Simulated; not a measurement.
Values are calculated unless marked as measured or tabulated.
All-electron atom: Am LXX in [Ar] 3d8. Level of theory: non-relativistic Kohn-Sham, LDA (Slater exchange, Perdew-Wang correlation), spin-unpolarised, spherical densities, point nucleus; relativity is left out, which matters for an element this heavy (a radial shooting solver on a logarithmic mesh with Libxc functionals).

Normalised radial functions P(r) = r R(r), r in bohr:

r              3s
0.001133   0.3153
0.001417   0.3835
0.001759   0.4601
0.002183   0.5472
0.002731   0.6474
0.003389   0.7504
0.004207   0.8536
0.005221   0.9474
0.006531   1.0188
0.008106   1.0413
0.01006    0.9917
0.01249    0.8402
0.01562    0.5469
0.01939    0.1206
0.02406   -0.4255
0.02986   -1.0178
0.03736   -1.5311
0.04637   -1.7278
0.05755   -1.4375
0.072     -0.5366
0.08936    0.7559
0.1109     2.0482
0.1376     2.8226
0.1722     2.7522
0.2137     1.9943
0.2652     1.0623
0.3292     0.3977
0.4118     0.0921
0.5111     0.0133

3s: eigenvalue -9038.3 eV, 2 radial nodes at r = 0.0204, 0.0792 bohr, <r> = 0.160 bohr, 90 % of the charge inside 0.231 bohr.

Time and hardware: the calculation behind this needed 0.05 s on one thread (processor not recorded).
